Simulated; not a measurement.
An input meant for C10H16CrN2O2⁻, that is trans-Cr(acnac)2 with one electron more (charge -1, doublet).

```yaml
crystal:
  periodic: [false, false, false]
  atoms:
    - {symbol: Cr, position_ang: [-0.000234, 0.000203, -0.001093]}
    - {symbol: O, position_ang: [1.955149, 0.019189, -0.011428]}
    - {symbol: C, position_ang: [2.758518, 1.032353, -0.012411]}
    - {symbol: C, position_ang: [4.228042, 0.676985, -0.021053]}
    - {symbol: C, position_ang: [2.360697, 2.380000, -0.005872]}
    - {symbol: C, position_ang: [1.009466, 2.830160, 0.002839]}
    - {symbol: C, position_ang: [0.741893, 4.320299, 0.008287]}
    - {symbol: N, position_ang: [-0.021833, 1.994449, 0.005490]}
    - {symbol: H, position_ang: [4.885990, 1.565498, -0.025259]}
    - {symbol: H, position_ang: [4.464275, 0.054203, 0.866945]}
    - {symbol: H, position_ang: [4.453453, 0.053368, -0.911220]}
    - {symbol: H, position_ang: [3.149136, 3.144420, -0.007580]}
    - {symbol: H, position_ang: [1.674102, 4.914514, 0.012372]}
    - {symbol: H, position_ang: [0.145075, 4.603248, 0.900867]}
    - {symbol: H, position_ang: [0.148879, 4.610227, -0.884652]}
    - {symbol: H, position_ang: [-0.938039, 2.461946, 0.011780]}
    - {symbol: O, position_ang: [-1.955612, -0.019123, 0.008916]}
    - {symbol: C, position_ang: [-2.758736, -1.032507, 0.009014]}
    - {symbol: C, position_ang: [-4.228387, -0.677509, 0.016806]}
    - {symbol: C, position_ang: [-2.360629, -2.380081, 0.002764]}
    - {symbol: C, position_ang: [-1.009287, -2.829954, -0.004329]}
    - {symbol: C, position_ang: [-0.741394, -4.320032, -0.002349]}
    - {symbol: N, position_ang: [0.021759, -1.993962, -0.006773]}
    - {symbol: H, position_ang: [-4.886113, -1.566193, 0.015224]}
    - {symbol: H, position_ang: [-4.455499, -0.058898, 0.910071]}
    - {symbol: H, position_ang: [-4.463242, -0.049876, -0.868103]}
    - {symbol: H, position_ang: [-3.148919, -3.144661, 0.003508]}
    - {symbol: H, position_ang: [-1.672618, -4.914297, -0.045065]}
    - {symbol: H, position_ang: [-0.186197, -4.611448, 0.914288]}
    - {symbol: H, position_ang: [-0.107849, -4.601461, -0.869546]}
    - {symbol: H, position_ang: [0.938154, -2.461089, -0.012429]}
basis:
  gaussian: {orbitals: STO-3G, final_grid: {core_spheres: 1, valence_spheres: 1, degree: 5}}
total_charge: -1
magnetization: {spin_polarized: true, initial_magnetization: 1}
hamiltonian: {xc: {name: wB97M-V}}
output: {forces: true}
```

```sh
$ dft run in.yaml --threads 2 --pin off --events-out ev --progress --plain --max-ram 22528MiB --backend cuda --devices 0, --max-vram 18GiB
```

It prints (some lines left out):

```
Functional definition: wB97M-V
1491 factors; integrals over basis functions are off by at most 2.4e-4 eV
487 factors; integrals over basis functions are off by at most 2.0e-6 eV
mean field evaluation 1: about -45529.1208 eV, gradient 8.2e1 eV
mean field evaluation 2: about -45089.4876 eV, gradient 1.7e2 eV
mean field evaluation 4: about -45565.3070 eV, gradient 6.1e1 eV
mean field evaluation 8: about -45495.1962 eV, gradient 5.1e1 eV
mean field evaluation 16: about -45521.6064 eV, gradient 5.7e-3 eV
mean field evaluation 32: about -45336.6762 eV, gradient 1.1e2 eV
mean field evaluation 64: about -45509.0842 eV, gradient 2.3e1 eV
mean field evaluation 96: about -45521.5286 eV, gradient 4.5e-1 eV
mean field evaluation 128: about -45521.6022 eV, gradient 1.5e-1 eV
mean field evaluation 160: about -45520.7365 eV, gradient 1.3e-4 eV
mean field evaluation 192: about -45521.5483 eV, gradient 1.8e0 eV
mean field -45521.88504359 eV, -1672.8984195101 hartree, gradient 3.8e-5 eV, S^2 1.795176; 20 other end points of the search recorded, 0 dependent functions left out
reference -45521.88505211 eV, -1672.8984198232 hartree; 66, 65 occupied and 38, 39 virtual orbitals, 1491 factors
Total energy: -45521.88505211 eV, -1672.8984198232 hartree
Atom 0 at    -0.000234     0.000203    -0.001093 Å, force    -0.037064    -0.031756    -0.003490 eV/Å
Atom 1 at     1.955149     0.019189    -0.011428 Å, force     1.528070     3.479353     0.001695 eV/Å
Atom 2 at     2.758518     1.032353    -0.012411 Å, force    -0.261944     5.160340     0.013717 eV/Å
Atom 3 at     4.228042     0.676985    -0.021053 Å, force    -4.121535    -1.538554     0.047863 eV/Å
Atom 4 at     2.360697     2.380000    -0.005872 Å, force    -5.495933    -5.415943     0.007384 eV/Å
Atom 5 at     1.009466     2.830160     0.002839 Å, force     5.619367     0.535583    -0.031745 eV/Å
Atom 6 at     0.741893     4.320299     0.008287 Å, force    -1.419910    -3.142729    -0.067226 eV/Å
Atom 7 at    -0.021833     1.994449     0.005490 Å, force     0.529692     1.316121     0.005586 eV/Å
Atom 8 at     4.885990     1.565498    -0.025259 Å, force    -1.165677    -1.282621    -0.003537 eV/Å
Atom 9 at     4.464275     0.054203     0.866945 Å, force    -0.563798     1.799788    -2.240236 eV/Å
Atom 10 at     4.453453     0.053368    -0.911220 Å, force    -0.529899     1.789888     2.223137 eV/Å
Atom 11 at     3.149136     3.144420    -0.007580 Å, force    -1.145456    -1.016763     0.002562 eV/Å
Atom 12 at     1.674102     4.914514     0.012372 Å, force    -1.685351    -1.522091     0.012629 eV/Å
Atom 13 at     0.145075     4.603248     0.900867 Å, force     1.831044    -0.871275    -2.613099 eV/Å
Atom 14 at     0.148879     4.610227    -0.884652 Å, force     1.834606    -0.899894     2.640112 eV/Å
Atom 15 at    -0.938039     2.461946     0.011780 Å, force     2.517128    -0.386794    -0.012872 eV/Å
Atom 16 at    -1.955612    -0.019123     0.008916 Å, force    -1.559374    -3.614098    -0.007091 eV/Å
Atom 17 at    -2.758736    -1.032507     0.009014 Å, force     0.343832    -5.038993    -0.013957 eV/Å
Atom 18 at    -4.228387    -0.677509     0.016806 Å, force     4.104125     1.536564     0.018391 eV/Å
Atom 19 at    -2.360629    -2.380081     0.002764 Å, force     5.461264     5.428617     0.001728 eV/Å
Atom 20 at    -1.009287    -2.829954    -0.004329 Å, force    -5.455769    -0.445664     0.022577 eV/Å
Atom 21 at    -0.741394    -4.320032    -0.002349 Å, force     1.367789     3.148592     0.374986 eV/Å
Atom 22 at     0.021759    -1.993962    -0.006773 Å, force    -0.677748    -1.355859     0.006978 eV/Å
Atom 23 at    -4.886113    -1.566193     0.015224 Å, force     1.165506     1.279746    -0.004812 eV/Å
Atom 24 at    -4.455499    -0.058898     0.910071 Å, force     0.546611    -1.788856    -2.249190 eV/Å
Atom 25 at    -4.463242    -0.049876    -0.868103 Å, force     0.561347    -1.802287     2.212124 eV/Å
Atom 26 at    -3.148919    -3.144661     0.003508 Å, force     1.144320     1.015454     0.002231 eV/Å
Atom 27 at    -1.672618    -4.914297    -0.045065 Å, force     1.688838     1.524425    -0.060047 eV/Å
Atom 28 at    -0.186197    -4.611448     0.914288 Å, force    -1.740184     0.916672    -2.761705 eV/Å
Atom 29 at    -0.107849    -4.601461    -0.869546 Å, force    -1.885760     0.839476     2.461179 eV/Å
Atom 30 at     0.938154    -2.461089    -0.012429 Å, force    -2.498136     0.383558     0.014127 eV/Å
Dipole moment:    -0.037994    -0.045409     0.003709 e Å
```

In this input the integration grid is far too coarse. The calculation finished and met its thresholds. The result belongs to that input, not to the species as meant.

The highest occupied level of an anion often lies above zero with these methods, and sets without diffuse functions describe the outer electron poorly. The charge -1 doublet is spin-contaminated (final ⟨S²⟩ up to 1.80, 0.75 for a pure state).

The run behind this (31 atoms in its input) took 50 s of wall time on one NVIDIA H100 GPU, with 2 threads of AMD EPYC 7R13. The host and GPU were shared with other jobs. The program was a development build.
